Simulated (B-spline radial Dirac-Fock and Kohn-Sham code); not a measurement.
## Scattering functions of Pa²⁴⁺

System: the Pa²⁴⁺ ion, configuration [Kr] 4d10 4f14 5s2 5p5.

These are calculated numbers from a radial atomic solver; the model is Dirac-Fock orbitals of the configuration average with a finite nucleus. f₀ is the Fourier transform of the spherical electron density, S the Waller-Hartree incoherent function, and s = sin θ/λ.

| s (Å⁻¹) | f₀ | S |
| --- | --- | --- |
| 0 | 67.000 | 0.000 |
| 0.09 | 66.483 | 0.450 |
| 0.11 | 66.231 | 0.666 |
| 0.14 | 65.763 | 1.063 |
| 0.16 | 65.394 | 1.373 |
| 0.2 | 64.523 | 2.087 |
| 0.25 | 63.209 | 3.130 |
| 0.3 | 61.674 | 4.299 |
| 0.37 | 59.226 | 6.068 |
| 0.45 | 56.123 | 8.180 |
| 0.55 | 52.008 | 10.832 |
| 0.67 | 47.052 | 13.926 |
| 0.82 | 41.255 | 17.559 |
| 1 | 35.230 | 21.459 |
| 1.22 | 29.291 | 25.552 |
| 1.49 | 23.791 | 29.886 |
| 1.81 | 19.266 | 34.433 |
| 2.22 | 15.735 | 39.584 |
| 2.71 | 13.256 | 44.674 |
| 3.3 | 10.967 | 49.143 |
| 4.03 | 8.472 | 52.897 |
| 4.93 | 6.337 | 56.103 |
| 6.02 | 5.043 | 58.821 |

f₀ starts at the number of electrons, 67, and has fallen to half at s ≈ 1.06 Å⁻¹. The sum of ⟨r²⟩ over the electrons is 8.721 bohr².
